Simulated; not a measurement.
`[CH3][In]([F])[SH]` + H₂Se → `[CH3][In]([F])[SeH]` + H₂S  (ligand exchange at the In–S bond)

Gas-phase electronic energies from the program, PBE0-D4/def2-TZVP geometries. CCSD(T)/CBS is the MP2 limit (def2-TZVPP, def2-QZVPP) plus CCSD(T) − MP2 in def2-TZVPP, frozen cores. This one scheme is used for every species. Functionals use def2-TZVPP. B3LYP here is the variant with VWN-RPA as its local correlation; programs differ in this. Elements past krypton have def2 core potentials. For In, Se outer-core shells are correlated without core-valence functions, which leaves a few kJ/mol of doubt a bond. Scalar relativity is left out up to krypton. Each species was taken in one conformer, which may not be the lowest.

(1) Is it downhill or uphill in electronic energy at CCSD(T)/CBS, and by how much? (Best estimate.)

(2) What do these levels give: revPBE-D4, PBE0-D4, B3LYP-D4, r2SCANh-D4, ωB97X-V, B3LYP, r2SCAN0, HF/def2-SVP, CCSD/def2-SVP, CCSD(T)/def2-SVP, MP2/def2-TZVPP, MP2/def2-QZVPP? (An estimate is asked.)

Largest T1 diagnostic among the species: 0.014.

Answers

(1) Computed: Downhill: ΔE = -21.6 kJ/mol.

(2) The calculation gave: revPBE-D4 -18.2, PBE0-D4 -20.0, B3LYP-D4 -20.3, r2SCANh-D4 -19.7, ωB97X-V -18.7, B3LYP -19.9, r2SCAN0 -20.4, HF/def2-SVP -20.4, CCSD/def2-SVP -20.0, CCSD(T)/def2-SVP -19.7, MP2/def2-TZVPP -20.8, MP2/def2-QZVPP -21.9 kJ/mol.

Leaving LDA and LC-ωPBE aside and taking each functional with its dispersion term where it has one, the values, not all of them listed here, spread over 8.0 kJ/mol, from BHLYP-D4 to B97M-V.

Wall times of runs on species here (3 to 8 atoms): revPBE-D4/def2-TZVPP single point (4 runs), 0.15 to 2 s each; B3LYP-D4/def2-TZVPP single point (4 runs), 0.25 to 4.9 s each; B97M-V/def2-TZVPP single point (4 runs), 0.55 to 9 s each; PBE0-D4/def2-TZVP vibrational analysis (4 runs), 2.9 s to 1.9 min each. They ran on 2 to 4 threads of AMD EPYC 7R13 or Arm Neoverse V1 (where recorded). Some hosts were shared with other jobs. The program was a development build.
